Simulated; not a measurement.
The numbers below are computed, except where a source is named.
All-electron atom: U V in [Rn] 5f2. Level of theory: scalar-relativistic Kohn-Sham, PBEsol, spin-polarised, spherical densities, finite nucleus; open shells are filled with parallel spins first (spin-orbit coupling, left out, can overturn this in heavy ions); Fermi nuclear charge, rms radius 5.8571 fm (a radial shooting solver on a logarithmic mesh with Libxc functionals).

Normalised radial functions P(r) = r R(r), r in bohr:

r          5d down    6p up  5f down
0.0006282   0.0000   0.0011   0.0000
0.0008446   0.0000   0.0017   0.0000
0.001127    0.0000   0.0027   0.0000
0.001515    0.0001   0.0044   0.0000
0.00202     0.0002   0.0070   0.0000
0.002716    0.0004   0.0111   0.0000
0.003651    0.0008   0.0175   0.0000
0.00487     0.0017   0.0271   0.0000
0.006548    0.0037   0.0418   0.0000
0.008733    0.0077   0.0622   0.0001
0.01174     0.0161   0.0901   0.0002
0.01566     0.0324   0.1228   0.0006
0.02105     0.0642   0.1556   0.0017
0.02808     0.1187   0.1730   0.0045
0.03776     0.2080   0.1528   0.0118
0.05036     0.3254   0.0739   0.0283
0.0677      0.4458  -0.0666   0.0645
0.0903      0.4840  -0.2033   0.1305
0.1214      0.3282  -0.2236   0.2377
0.1632     -0.0728  -0.0343   0.3673
0.2177     -0.5310   0.2447   0.4536
0.2927     -0.6792   0.3149   0.4023
0.3904     -0.2368  -0.0032   0.1498
0.5249      0.5991  -0.4292  -0.2740
0.7         1.1836  -0.4164  -0.6842
0.9412      1.1474   0.1492  -0.9110
1.255       0.6984   0.7484  -0.8773
1.688       0.2668   0.9042  -0.6603
2.251       0.0635   0.6160  -0.3923
3.026       0.0076   0.2442  -0.1685
4.036       0.0004   0.0555  -0.0500
5.427       0.0000   0.0056  -0.0081

5d down: eigenvalue -136.63 eV, 2 radial nodes at r = 0.156, 0.427 bohr, <r> = 0.879 bohr, 90 % of the charge inside 1.28 bohr. 6p up: eigenvalue -58.645 eV, 4 radial nodes at r = 0.0595, 0.169, 0.390, 0.883 bohr, <r> = 1.72 bohr, 90 % of the charge inside 2.45 bohr. 5f down (empty): eigenvalue -39.183 eV, 1 radial node at r = 0.437 bohr, <r> = 1.33 bohr, 90 % of the charge inside 2.09 bohr.

The calculation behind this needed 0.35 s of wall time on one thread (processor not recorded).
